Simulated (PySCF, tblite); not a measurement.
Compound: DMI[e], C₅H₁₀N₂O.
Structure used (GFN2-xTB), in Å, numbered top down from 1:
```
atom  x, y, z in Å
C1    -2.4012   -0.6296    0.4282
N2    -1.0928   -0.2354   -0.0092
C3    -0.8224    1.1105   -0.4553
C4     0.7014    1.1038   -0.6350
N5     1.1067   -0.0407    0.1457
C6     2.4623   -0.5106    0.1324
C7     0.0460   -0.8637    0.4247
O8     0.1043   -1.9486    0.9578
H9    -3.0936   -0.6387   -0.4159
H10   -2.7872    0.0473    1.1986
H11   -2.3162   -1.6328    0.8420
H12   -1.3550    1.3247   -1.3865
H13   -1.1375    1.8442    0.3012
H14    1.1752    2.0157   -0.2603
H15    0.9810    0.9759   -1.6910
H16    2.8198   -0.6748   -0.8903
H17    3.1157    0.2123    0.6251
H18    2.4848   -1.4531    0.6763
```

Computed with PBE0/pcSseg-1 in PySCF (dipole) on a GFN2-xTB geometry, gas phase.

Masses are those of the commonest isotopes; rigid-rotor values at the optimised geometry. The values belong to one conformer with, in the numbering `[CH3:1][N:2]1[CH2:3][CH2:4][N:5]([CH3:6])[C:7]1=[O:8]`, C1–N2–C3–C4 173°, N2–C3–C4–N5 -19°, C3–C4–N5–C6 173°, C4–N5–C7–O8 173°.

Task: What are A, B and C (MHz)?

Result: Ia = 149.05, Ib = 250.00, Ic = 384.84 u·Å²; 505379 MHz·u·Å²/I gives A = 3391, B = 2022, C = 1313 MHz.

Task: What kind of rotor is it?

Result: An asymmetric top: κ = (2 × 2022 − 3391 − 1313)/(3391 − 1313) = -0.32.

Task: What does the inertial defect say?

Result: Not planar: Δ = Ic − Ia − Ib = -14.21 u·Å². For a rigid frame Δ = −2 Σ m c², so Σ m c² = 7.11 u·Å² lies off the ab plane: 6.40 from hydrogen and 0.70 from heavier atoms. The atom farthest from that plane is 1.05 Å away.

Task: Give the other two planar moments, Paa and Pbb, and the rms extents of the mass along the axes.

Result: Paa = Σ m a² = (Ib + Ic − Ia)/2 = 242.89 and Pbb = Σ m b² = (Ia + Ic − Ib)/2 = 141.94 u·Å². With the mass M = 114.08 u, the rms extents √(P/M) along a, b and c are 1.46, 1.12, 0.25 Å.

Task: Predict some low-J microwave lines.

Result: The dipole components are |μa| = 0.00 D, |μb| = 4.09 D, |μc| = 0.00 D; the symmetry axis of this C2 structure is b, so μa and μc vanish by symmetry and there are no a-type or c-type lines. Some lines, for components of 0.1 D or more:

```
type  branch         J(Ka,Kc)    MHz  lower level (cm⁻¹)
   b       Q  1(1,0) ← 1(0,1)   2077               0.111
   b       Q  4(2,2) ← 4(1,3)   4621               1.264
   b       Q  3(1,2) ← 3(0,3)   4647               0.635
   b       Q  2(2,1) ← 2(1,2)   6232               0.356
   b       R  2(1,2) ← 1(0,1)   7330               0.111
   b       Q  3(2,2) ← 3(1,3)   7412               0.650
   b       Q  3(3,0) ← 3(2,1)   7817               0.929
   b       R  3(0,3) ← 2(1,2)   8385               0.356
   b       Q  5(1,4) ← 5(0,5)   9712               1.511
   b       R  4(1,3) ← 3(2,2)  10990               0.897
   b       R  4(0,4) ← 3(1,3)  11410               0.650
   b       R  5(1,5) ← 4(0,4)  14481               1.031
   b       R  5(1,4) ← 4(2,3)  14951               1.337
   b       R  3(2,1) ← 2(1,2)  17195               0.356
   b       R  3(3,0) ← 2(2,1)  18780               0.564
   b       R  4(3,1) ← 3(2,2)  22676               0.897
   b       R  4(4,1) ← 3(3,0)  25411               1.190
   b       R  5(3,2) ← 4(2,3)  27285               1.337
   b       R  5(4,1) ← 4(3,2)  28986               1.645
```

Task: Estimate the classical rotational partition function at 25 K, 50 K and 200 K.

Result: Point group C2, symmetry number σ = 2; q = (√π/σ)·√((kT/h)³/(ABC)), k/h = 20836.6 MHz/K: 3510 at 25 K, 9930 at 50 K, 79500 at 200 K.

Its GFN2-xTB frequencies are all real (lowest 93 cm⁻¹). Constants of a rigid frame at the computed geometry: no zero-point averaging, no centrifugal distortion. A rigid rotor knows nothing of internal rotation, which can split or shift real lines. Quadrupole hyperfine structure (14N) is left out.

Wall-clock with 18 atoms in the input: PBE0/pcSseg-1 NMR shielding in PySCF, 21 s, on one thread of Arm Neoverse V2. The hosts were shared with other jobs.
